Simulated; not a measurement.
A set of 12 reactions (hydrogenolysis), with CCSD(T)/CBS values in kJ/mol:

```tsv
reaction	ΔE
`[SiH3]OB(O[SiH3])O[SiH3]` + H₂ → `[SiH3]OBO[SiH3]` + `O[SiH3]`	112.5
`N[SiH](N)[GeH3]` + H₂ → `N[SiH2][GeH3]` + NH₃	41.3
`OC(F)([SiH3])S` + H₂ → `FC([SiH3])S` + H₂O	-75.7
`[OH][AlH][CH2]F` + H₂ → `F[CH2][AlH2]` + H₂O	125.3
`[NH2][AlH][SiH2][SiH2]Cl` + H₂ → `[NH2][AlH][SiH3]` + `[SiH3]Cl`	-2.8
`FC1CCCO1` + H₂ → `C1CCOC1` + H–F	-49.7
`[GeH3][SiH2][GeH2][SiH2][GeH2][GeH3]` + H₂ → `[SiH3][GeH2][SiH2][GeH2][GeH3]` + GeH₄	8.1
`C[CH]([GeH3])C#N` + H₂ → `CCC#N` + GeH₄	-34.1
`FB1OC=CO1` + H₂ → `B1OC=CO1` + H–F	94.1
`[CH3][Al]([SiH3])[Cl]` + H₂ → `[CH3][AlH][Cl]` + SiH₄	-12.1
`CC1=CC(=O)OC1=O` + H₂ → `O=C1C=CC(=O)O1` + CH₄	-41.4
`C[O][In]([Cl])[Br]` + H₂ → `C[O][InH][Cl]` + HBr	101.3
```

Calculated with an electronic-structure code (gas phase, PBE0-D4/def2-TZVP geometries, no zero-point term in ΔE). CCSD(T)/CBS is the MP2 limit (def2-TZVPP, def2-QZVPP) plus CCSD(T) − MP2 in def2-TZVPP, frozen cores. This one scheme is used for every species. DFT in def2-TZVPP. def2 core potentials past Kr. For Br, Ge, In outer-core shells are correlated without core-valence functions, which leaves a few kJ/mol of doubt a bond. Scalar relativity is left out up to krypton. One conformer a species, not always the lowest.

(1) Give the mean, mean absolute and largest difference (level minus CCSD(T)/CBS, kJ/mol) for: PBE-D4, ωB97M-V, PBE, r2SCAN, HF/def2-TZVPP, MP2/def2-TZVPP, SCS-MP2/def2-TZVPP, CCSD/def2-TZVPP, CCSD(T)/def2-TZVPP, MP2/def2-QZVPP, SCS-MP2/def2-QZVPP, HF/CBS(def2), MP2/CBS(def2), CCSD/CBS(def2). (Estimate.)

The largest T1 diagnostic in the set is 0.017, for `O=C1C=CC(=O)O1` (customary mark 0.02).

CCSD(T)/CBS is a level of theory with its own doubt, and the functionals carry their triple-zeta basis error, so these figures describe this set and don't rank the functionals.

## Answers

(1) The program gave:
```json
{"level": "PBE-D4", "mean": "4.3", "mean absolute": "7.6", "largest": "15.2"}
{"level": "ωB97M-V", "mean": "-0.2", "mean absolute": "5.4", "largest": "12.2"}
{"level": "PBE", "mean": "-1.5", "mean absolute": "7.5", "largest": "-14.5"}
{"level": "r2SCAN", "mean": "4.1", "mean absolute": "6.3", "largest": "17.4"}
{"level": "HF/def2-TZVPP", "mean": "-16.6", "mean absolute": "19.0", "largest": "-41.7"}
{"level": "MP2/def2-TZVPP", "mean": "2.5", "mean absolute": "3.7", "largest": "8.1"}
{"level": "SCS-MP2/def2-TZVPP", "mean": "-2.1", "mean absolute": "3.9", "largest": "-11.4"}
{"level": "CCSD/def2-TZVPP", "mean": "-5.0", "mean absolute": "5.7", "largest": "-11.5"}
{"level": "CCSD(T)/def2-TZVPP", "mean": "-0.9", "mean absolute": "3.0", "largest": "-7.3"}
{"level": "MP2/def2-QZVPP", "mean": "2.9", "mean absolute": "3.9", "largest": "8.3"}
{"level": "SCS-MP2/def2-QZVPP", "mean": "-1.8", "mean absolute": "3.3", "largest": "-9.3"}
{"level": "HF/CBS(def2)", "mean": "-17.1", "mean absolute": "19.4", "largest": "-43.9"}
{"level": "MP2/CBS(def2)", "mean": "3.4", "mean absolute": "4.8", "largest": "9.7"}
{"level": "CCSD/CBS(def2)", "mean": "-4.1", "mean absolute": "4.1", "largest": "-7.1"}
```

Wall times of runs on species here (2 to 20 atoms): PBE-D4/def2-TZVPP single point (34 runs), 0.1 to 4.2 s each on 2 to 6 threads, plus one NVIDIA H100 GPU for 4 of the runs; B97M-V/def2-TZVPP single point (29 runs), 0.15 to 16 s each on 2 to 6 threads, plus one NVIDIA H100 GPU for 4 of the runs; CCSD(T)/def2-QZVPP single point (9 runs), 0.15 to 33 s each on 2 threads; MP2/def2-QZVPP single point (25 runs), 4.3 to 38 s each on 2 to 6 threads, plus one NVIDIA H100 GPU for 5 of the runs; PBE0-D4/def2-TZVP relaxation (34 runs), 0.15 to 96 s each on 2 to 6 threads, plus one NVIDIA H100 GPU for 5 of the runs; PBE0-D4/def2-TZVP vibrational analysis (27 runs), 0.15 s to 2.8 min each on 2 to 4 threads, plus one NVIDIA H100 GPU for 3 of the runs. They ran on various AMD EPYC and Arm Neoverse processors (where recorded). Some hosts and some GPUs were shared, so the times are rough. The program was a development build.
